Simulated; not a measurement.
Reactions of `O[SiH](F)O[SiH2]F`.

Calculated with an electronic-structure code (gas phase, PBE0-D4/def2-TZVP geometries, no zero-point term in ΔE). CCSD(T)/CBS is the MP2 limit (def2-TZVPP, def2-QZVPP) plus CCSD(T) − MP2 in def2-TZVPP, frozen cores. This one scheme is used for every species. For Ge outer-core shells are correlated without core-valence functions, which leaves a few kJ/mol of doubt a bond. Scalar relativity is left out up to krypton. Each species was taken in one conformer, which may not be the lowest.

| reaction | CCSD/CBS(def2) (eV) | HF/CBS(def2) (eV) | CCSD(T)/CBS(def2) (eV) |
| --- | --- | --- | --- |
| `O[SiH](F)O[SiH2]F` + `[OH][GeH3]` → `O[SiH](F)[O][GeH3]` + `O[SiH2]F` | -0.05 | -0.02 | -0.05 |
| `O[SiH](F)O[SiH2]F` + `C[NH][GeH3]` → `C[N]([GeH3])[SiH](O)F` + `O[SiH2]F` | 0.54 | 0.76 | 0.50 |
| `O[SiH](F)O[SiH2]F` + `CO[SiH2][Si](O)(O)F` → `O[Si](O)(F)[SiH2]F` + `CO[SiH2]O[SiH](O)F` | 0.00 | 0.06 | -0.01 |
| `O[SiH](F)O[SiH2]F` + `O[SiH2]O` → `O[SiH2]O[SiH2]F` + `O[SiH](O)F` | 0.00 | 0.00 | 0.00 |

Largest T1 diagnostic: 0.012, for `O[Si](O)(F)[SiH2]F`.

Wall-clock times of runs on species here: PBE0-D4/def2-TZVP vibrational analysis (9 runs), 11 s to 4.1 min each. They ran on 2 to 4 threads of various AMD EPYC, Arm Neoverse and Intel Xeon processors (where recorded). Some shared hosts; development build.
